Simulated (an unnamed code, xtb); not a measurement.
Species: thiophen-3-ylsilane, C$_{4}$H$_{6}$SSi (charge 0, singlet). SMILES: [SiH3]c1ccsc1

Atoms: Si1, C2, C3, C4, S5, C6, H7, H8, H9, H10, H11, H12. Bonds: Si1-C2, Si1-H7, Si1-H8, Si1-H9, C2-C3, C2-C6, C3-C4, C3-H10, C4-S5, C4-H11, S5-C6, C6-H12.

Optimised bond lengths (Å) and angles (degrees) at several levels: GFN1-xTB with xtb; GFN2-xTB with xtb; HF/def2-TZVP with the unnamed code; SVWN5/def2-TZVP with the unnamed code; B3LYP-D3(BJ)/def2-TZVP with the unnamed code; PBE0/def2-TZVP with the unnamed code; wB97X-V/def2-TZVP with the unnamed code.

```
coordinate  GFN1-xTB  GFN2-xTB  HF/def2-TZVP  SVWN5/def2-TZVP  B3LYP-D3(BJ)/def2-TZVP  PBE0/def2-TZVP  wB97X-V/def2-TZVP
----------  --------  --------  ------------  ---------------  ----------------------  --------------  -----------------
Si1-C2         1.867     1.877         1.868            1.847                   1.861           1.860                  …
Si1-H7         1.453     1.466         1.477            1.497                   1.483           1.488                  …
Si1-H9         1.452     1.463         1.476            1.495                   1.481           1.486                  …
C2-C3          1.442     1.423         1.441            1.418                   1.432           1.427                  …
C2-C6          1.379     1.360         1.352            1.373                   1.372           1.371                  …
C3-C4          1.355     1.354         1.343            1.365                   1.363           1.362                  …
C3-H10         1.082     1.076         1.073            1.093                   1.081           1.083                  …
C4-S5          1.719     1.721         1.713            1.700                   1.719           1.705                  …
C2-Si1-H7      110.4     108.9         110.8            111.2                   110.9           111.0              110.9
C2-Si1-H9      109.1     108.7         108.7            108.5                   108.8           108.8                  …
```

**Question.** Some entries are withheld; supply them.

**Answer.** 
- Si1-C2, wB97X-V/def2-TZVP: 1.864
- Si1-H7, wB97X-V/def2-TZVP: 1.485
- Si1-H9, wB97X-V/def2-TZVP: 1.485
- C2-C3, wB97X-V/def2-TZVP: 1.435
- C2-C6, wB97X-V/def2-TZVP: 1.369
- C3-C4, wB97X-V/def2-TZVP: 1.361
- C3-H10, wB97X-V/def2-TZVP: 1.085
- C4-S5, wB97X-V/def2-TZVP: 1.709
- C2-Si1-H9, wB97X-V/def2-TZVP: 108.6
